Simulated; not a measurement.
Computed with an electronic-structure code on PBE0-D4/def2-TZVP structures; ΔE is electronic, products minus reactants. CCSD(T)/CBS adds triple-zeta CCSD(T) − MP2 to the extrapolated MP2 energy (def2 sets, frozen cores). This one scheme is used for every species. DFT in def2-TZVPP. Each species was taken in one conformer, which may not be the lowest.

Reaction (ligand exchange at the Si–C bond): `C[Si](C)(C)F` + NH₃ → `C[Si](C)(N)F` + CH₄

`C[Si](C)(C)F`:

```xyz
14

C    -0.256    0.032   -1.762
Si   -0.276    0.326    0.075
C    -0.910   -1.160    0.999
C     1.392    0.862    0.701
F    -1.304    1.537    0.355
H    -1.250   -0.236   -2.128
H     0.427   -0.783   -2.018
H     0.072    0.925   -2.299
H    -1.910   -1.438    0.657
H    -0.962   -0.962    2.073
H    -0.252   -2.021    0.849
H     2.137    0.078    0.541
H     1.358    1.079    1.772
H     1.735    1.761    0.184
```

NH₃:

Z-matrix (Å, degrees):
```
N
H 1 1.013
H 1 1.013 2 107.1
H 1 1.013 2 107.1 3 -114.5
```

`C[Si](C)(N)F`:

```xyz
13

C    -1.077   -1.293    0.342
Si   -0.166    0.318    0.208
C     0.469    0.714   -1.490
N     1.145    0.305    1.301
F    -1.244    1.468    0.559
H    -0.443   -2.129    0.040
H    -1.967   -1.289   -0.292
H    -1.407   -1.472    1.369
H     1.148   -0.063   -1.847
H     1.010    1.664   -1.493
H    -0.356    0.803   -2.200
H     1.035   -0.046    2.238
H     1.855    1.019    1.265
```

CH₄:

```xyz
5

C     0.000    0.000    0.000
H    -0.677   -0.614    0.592
H    -0.449    0.979   -0.165
H     0.183   -0.483   -0.960
H     0.943    0.118    0.533
```

(1) Is it downhill or uphill in electronic energy at CCSD(T)/CBS, and by how much? (Best estimate.)

(2) What do these levels give: CAM-B3LYP-D4, revPBE, BHLYP, HF/def2-SVP, CCSD/def2-SVP, HF/def2-TZVPP? (Best estimate.)

Largest T1 diagnostic among the species: 0.010.

## Answers

(1) Computed: Downhill: ΔE = -16.6 kcal/mol.

(2) The calculation gave: CAM-B3LYP-D4 -17.9, revPBE -15.2, BHLYP -18.3, HF/def2-SVP -18.7, CCSD/def2-SVP -17.2, HF/def2-TZVPP -18.9 kcal/mol.

Leaving LDA and LC-ωPBE aside and taking each functional with its dispersion term where it has one, the values, not all of them listed here, spread over 2.6 kcal/mol, from BHLYP-D4 to PBE-D4. LDA lies −1.0 kcal/mol from PBE without D4. In def2-TZVPP, CCSD(T) changes the Hartree–Fock value by +2.3 kcal/mol (the triples alone add +0.2 kcal/mol) and MP2 changes it by +1.9 kcal/mol. From BLYP to BHLYP (50 % exact exchange), in def2-TZVPP and without D4, ΔE moves by −1.2 kcal/mol.

Wall-clock times of runs on species here (4 to 14 atoms): LC-wPBE/def2-TZVPP single point, 0.75 s on 2 threads; PBE-D4/def2-TZVPP single point (4 runs), 0.3 to 2.6 s each on 2 to 4 threads; CAM-B3LYP-D4/def2-TZVPP single point (4 runs), 0.35 to 4 s each on 2 to 4 threads; CCSD(T)/def2-SVP single point (4 runs), 0.2 to 6.5 s each on 2 to 4 threads; PBE0-D4/def2-TZVP relaxation (4 runs), 0.85 to 46 s each on 2 to 4 threads; PBE0-D4/def2-TZVP vibrational analysis (4 runs), 1.7 s to 3.1 min each on 2 to 4 threads. They ran on various AMD EPYC and Intel Xeon processors (where recorded). Some hosts were shared, and the program was a development build.
